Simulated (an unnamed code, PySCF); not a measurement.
B(OEt)(NH2)(NMe2) (C₄H₁₃BN₂O), SMILES CCOB(N)N(C)C.

Geometry: B3LYP-D3(BJ)/def2-SVP. One conformer was computed; it need not be the lowest.

Vertical ionisation energy (IE) and electron affinity (EA) in eV. Rows of orbital energies are one-electron estimates. Where ΔSCF, EOM or ADC give a negative EA the extra electron is unbound and the value depends on the basis.

```
level                                                                  IE     EA
-------------------------------------------------------------------  ----  -----
−ε(HOMO), −ε(LUMO), HF/def2-SVP (PySCF)                              9.17  -4.65
ΔSCF, PBE0/def2-SVPD (unnamed code), final states of multiplicity 2 and 2  7.89  -1.28
```

What vertical singlet–triplet gap does ΔSCF give with PBE0/def2-SVPD (unnamed code)? (Estimate from the structure and the level; the computed values follow.)

5.28 eV (triplet above singlet where positive).
